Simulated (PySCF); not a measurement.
Task: Give a PBE0-D3(BJ)/def2-SVP geometry of `CO[C@H](F)C(F)F`.

Result: 
Z-matrix in Å and degrees, rows numbered from 1:
```
C 
O   1  1.4075
C   2  1.3531  1  114.78
F   3  1.3756  2  111.53  1   -70.63
C   3  1.5214  2  109.33  1   170.48
F   5  1.3471  3  109.03  2   -69.66
F   5  1.3400  3  110.55  2    49.88
H   1  1.1018  2  111.35  3    62.55
H   1  1.1056  2  111.13  3   -59.16
H   1  1.0969  2  107.21  3  -178.14
H   3  1.1101  2  112.33  1    49.10
H   5  1.1045  3  110.30  2   170.48
```

Of the pairs four or more bonds apart, F4···H8 is among the closest relative to their van der Waals radii: 2.62 Å, 98 % of the sum of Bondi's values. The C–F distances run from 1.340 Å (C5–F7, drawn single) to 1.376 Å (C3–F4, drawn single), a spread of 0.036 Å. The C–O distances run from 1.353 Å (O2–C3, drawn single) to 1.407 Å (C1–O2, drawn single), a spread of 0.054 Å.

Method used: PBE0-D3(BJ)/def2-SVP geometry optimisation, gas phase in PySCF.

Point group: C1 (no symmetry element, even within 0.4 Å). No PBE0-D3(BJ)/def2-SVP frequencies stand behind this structure, so it isn't proved a minimum. The numbers are those of one conformer (C1–O2–C3–F4 -71°, O2–C3–C5–F6 -70°).

Cost: the PBE0-D3(BJ)/def2-SVP geometry optimisation behind this (12 atoms in its input) took 56 s on one thread of Arm Neoverse V2, with a peak memory of 0.51 GiB. The host was shared with other jobs.
